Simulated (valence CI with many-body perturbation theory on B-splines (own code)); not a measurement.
**Lr XCIX: key properties**

Calculated by valence CI with perturbative core correlation (CI+MBPT): three valence electrons over a frozen Dirac-Fock core [He], radial functions for each j: 9 s, 9 p, 8 d, 6 f, 3 g, 1 h, with the one-electron correlation potential Σ1 (screened to all orders), the two-electron term Σ2, the three-electron term Σ3, Breit, model QED; selected single and double excitations, second order for the rest, scaled by the run's own slope (own B-spline code, finite nucleus).

No measured spectrum was set against this ion. As an estimate, large intervals hold to a few tenths of a per cent, small ones and those within an open d or f shell to about a per cent.

Levels are named by their leading jj configuration (3d3/2^4 stands for four electrons in 3d with j = 3/2), which in mixed levels can hold well under half, so a name can repeat and another be missing.

Rates and lifetimes use the calculated energies. Strong lines usually hold to 10 to 20 %, long lifetimes can be off by a factor of two.

**Question.** What is the ground level?

**Answer.** (2s^2 2p1/2) J=1/2, composition 100 % 2s2 2p 2P°, g = 0.553.

**Question.** How well does LS coupling describe the low levels?

**Answer.** Among the lowest 20 levels the leading LS term, summed over configurations, holds 76 % on average. For single configurations the figures are 75 % in LS and 100 % in jj coupling. Terms mix most in the J = 1/2 level at 492 eV, where the leading one holds 46 %.

**Question.** Among levels below 28082 eV, which E1 lines absorb most strongly from the ground level?

**Answer.** to (2s^2 3d3/2) J=3/2 at 0.04641 nm, f = 0.438; to (2s 2p1/2 2p3/2) J=3/2 at 0.1599 nm, f = 0.333; to (2s 2p1/2 3p1/2) J=3/2 at 0.04996 nm, f = 0.184.

**Question.** What is the ionisation energy?

**Answer.** 42271 eV; NIST lists 42300 ± 500 eV (theoretical).

**Question.** Where does the other parity begin?

**Answer.** At (2s 2p1/2^2) J=1/2, 492 eV.

The run behind this needed 16 s of wall time on one thread of Arm Neoverse N1. The host was shared with other jobs, which can slow a run.
